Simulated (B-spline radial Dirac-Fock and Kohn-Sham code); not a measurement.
**Core and valence levels of Np⁵⁺**

System: Np⁵⁺ in the configuration [Rn] 6d2 (not the ground configuration); nuclear rms radius 5.7436 fm (A = 237).

Input of the calculation (task.json; shells as n, l, electrons):

```json
{"items": [{
  "Z": 93,
  "q": 5,
  "cfg": [[1, 0, 2], [2, 0, 2], [2, 1, 6], [3, 0, 2], [3, 1, 6], [3, 2, 10], [4, 0, 2], [4, 1, 6], [4, 2, 10], [4, 3, 14], [5, 0, 2], [5, 1, 6], [5, 2, 10], [6, 0, 2], [6, 1, 6], [6, 2, 2]],
  "A": 237,
  "rrms": 5.7436,
  "do": ["binding"]
}]}
```

Launch: `python xray_run.py task.json out`

Model: ΔSCF Dirac-Fock with Breit, self-energy and vacuum polarisation, finite nucleus, configuration average. Program: a radial atomic solver. Electron correlation is not included. Energies are counted from the vacuum level.

All terms are in eV, carry their sign (relaxation lowers the binding energy) and add up to the binding energy; ⟨r⟩ is the mean radius of the orbital in the initial state.

| subshell | −ε (Koopmans) | relaxation | Gaunt | retardation | self-energy | vacuum polarisation | binding energy | ⟨r⟩ (bohr) |
| --- | --- | --- | --- | --- | --- | --- | --- | --- |
| K (1s) | 119610.7 | -103.02 | -551.84 | 53.43 | -356.59 | 90.51 | 118743.2 | 0.013 |
| L1 (2s) | 22680.8 | -60.49 | -67.34 | 5.24 | -58.67 | 14.38 | 22513.9 | 0.056 |
| L2 (2p1/2) | 21854.1 | -66.44 | -113.58 | 10.78 | -5.40 | 1.74 | 21681.2 | 0.045 |
| L3 (2p3/2) | 17811.0 | -60.11 | -71.58 | 17.14 | -5.37 | -0.43 | 17690.6 | 0.055 |
| M1 (3s) | 5886.8 | -32.98 | -13.26 | 1.02 | -13.78 | 3.37 | 5831.2 | 0.145 |
| M2 (3p1/2) | 5511.6 | -34.62 | -22.45 | 1.73 | -1.60 | 0.45 | 5455.1 | 0.136 |
| M3 (3p3/2) | 4567.9 | -31.16 | -13.63 | 3.46 | -1.41 | -0.14 | 4525.0 | 0.154 |
| M4 (3d3/2) | 3978.0 | -34.93 | -9.94 | 0.96 | 0.90 | -0.15 | 3934.8 | 0.133 |
| M5 (3d5/2) | 3789.2 | -33.79 | -6.93 | 1.05 | 0.42 | -0.14 | 3749.8 | 0.139 |
| N1 (4s) | 1610.2 | -14.06 | -2.97 | 0.22 | -3.66 | 0.90 | 1590.7 | 0.314 |
| N2 (4p1/2) | 1439.4 | -14.23 | -5.19 | 0.37 | -0.34 | 0.11 | 1420.1 | 0.313 |
| N3 (4p3/2) | 1188.8 | -12.47 | -2.79 | 0.82 | -0.29 | -0.05 | 1174.0 | 0.348 |
| N4 (4d3/2) | 916.1 | -12.77 | -1.55 | 0.11 | 0.29 | -0.05 | 902.1 | 0.344 |
| N5 (4d5/2) | 869.8 | -12.25 | -0.83 | 0.14 | 0.17 | -0.05 | 857.0 | 0.355 |
| N6 (4f5/2) | 510.3 | -13.11 | 0.19 | -0.12 | 0.26 | -0.04 | 497.4 | 0.344 |
| N7 (4f7/2) | 498.3 | -12.83 | 0.51 | -0.11 | 0.21 | -0.04 | 486.0 | 0.349 |
| O1 (5s) | 429.6 | -4.80 | -0.59 | 0.03 | -0.90 | 0.22 | 423.6 | 0.655 |
| O2 (5p1/2) | 359.8 | -4.61 | -1.05 | 0.06 | -0.04 | 0.02 | 354.2 | 0.679 |
| O3 (5p3/2) | 299.2 | -3.94 | -0.48 | 0.17 | -0.03 | -0.02 | 294.9 | 0.751 |
| O4 (5d3/2) | 192.1 | -3.49 | -0.12 | 0.00 | 0.09 | -0.02 | 188.6 | 0.832 |
| O5 (5d5/2) | 182.7 | -3.31 | 0.01 | 0.00 | 0.06 | -0.01 | 179.4 | 0.858 |
| P1 (6s) | 120.3 | -0.99 | -0.11 | 0.00 | -0.21 | 0.05 | 119.1 | 1.379 |
| P2 (6p1/2) | 95.62 | -0.89 | -0.20 | 0.01 | 0.00 | 0.00 | 94.54 | 1.488 |
| P3 (6p3/2) | 82.39 | -0.67 | -0.08 | 0.03 | 0.00 | -0.01 | 81.67 | 1.648 |
| P4,5 (6d) | 52.49 | -0.31 | 0.01 | 0.00 | 0.02 | 0.00 | 52.20 | 2.101 |

For the deepest level, K (1s), the Breit terms make up -0.420 % of the binding energy, QED -0.224 % and orbital relaxation -0.087 %.
